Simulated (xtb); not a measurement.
Someone meant to run GFN2-xTB in xtb on C4H12O3Si (SMILES CO[Si](C)(OC)OC), singlet, geometry from GFN2-xTB, atoms displaced at random by about 0.06 Å a coordinate.

xtb was given this input:
```
$ xtb mol.xyz --gfn 2 --chrg 0 --uhf 0 --opt --iterations 3 --json

# file mol.xyz
20

C     -2.33695816    -1.23595063    -0.35710111
O     -1.44926095    -0.17617780    -0.47635233
Si    -0.00749317     0.01527014     0.02548450
C     -0.00557431     0.02830737     2.08085266
O      0.58971148     1.39087933    -0.34261508
C      0.05096840     2.62531040    -0.36968669
O      0.77613112    -1.24385644    -0.42352188
C      2.24399852    -1.47782553    -0.36820616
H     -1.88302952    -2.23530176    -0.56590435
H     -2.69287536    -1.41618195     0.68229923
H     -3.19179704    -1.05469954    -1.03089116
H     -0.64002346     0.70203181     2.30748798
H      1.00721065     0.43882042     2.52049024
H     -0.20623412    -0.85420415     2.46188222
H     -1.03410344     2.63466701    -0.83395563
H      0.73335671     3.34327537    -1.18843333
H      0.11614720     3.17353816     0.61686081
H      2.86367915    -0.53947419    -0.62008165
H      2.44114697    -2.24768757    -0.94295383
H      2.50813472    -1.62750234     0.69159335
```

What the program printed (banner, timings and long lists left out):

```
          :  Broyden damping             0.4000000          :
          :  net charge                          0          :
          :  unpaired electrons                  0          :
          ...................................................

 iter      E             dE          RMSdq      gap      omega  full diag
   1    -28.8716571 -0.288717E+02  0.553E+00    8.64       0.0  T
   2    -28.9661559 -0.944988E-01  0.397E+00    7.46       1.0  T
   3    -28.9692743 -0.311837E-02  0.193E+00    7.73       1.0  T

   *** convergence criteria cannot be satisfied within 3 iterations ***

         #    Occupation            Energy/Eh            Energy/eV
      -------------------------------------------------------------
         1        2.0000           -0.8077919             -21.9811
       ...           ...                  ...                  ...
        19        2.0000           -0.4477618             -12.1842
        20        2.0000           -0.4435040             -12.0684
        21        2.0000           -0.4380590             -11.9202
        22        2.0000           -0.4280977             -11.6491
        23        2.0000           -0.4259206             -11.5899
ERROR STOP

Error termination. Backtrace:
        24        2.0000           -0.4218940             -11.4803
        25        2.0000           -0.3659984              -9.9593 (HOMO)
        26                         -0.0818188              -2.2264 (LUMO)
        27                         -0.0655335              -1.7833
        28                         -0.0582292              -1.5845
        29                         -0.0362306              -0.9859
        30                          0.0126335               0.3438
       ...                                ...                  ...
        49                          1.0934417              29.7541
      -------------------------------------------------------------
                  HL-Gap            0.2841796 Eh            7.7329 eV
             Fermi-level           -0.2239086 Eh           -6.0929 eV

########################################################################
[ERROR] Program stopped due to fatal error
-3- Single point calculation terminated
-2- xtb_calculator_singlepoint: Electronic structure method terminated
-1- scf: Self consistent charge iterator did not converge
########################################################################

abnormal termination of xtb
```

**Question.** What went wrong, and how is it mended?

**Answer.** --iterations 3 is too few SCF cycles. The run doesn't converge: `-1- scf: Self consistent charge iterator did not converge`. Mend: leave the default.
```diff
-$ xtb mol.xyz --gfn 2 --chrg 0 --uhf 0 --opt --iterations 3 --json
+$ xtb mol.xyz --gfn 2 --chrg 0 --uhf 0 --opt --json
```
The mended run converges to -28.72703 Eh.
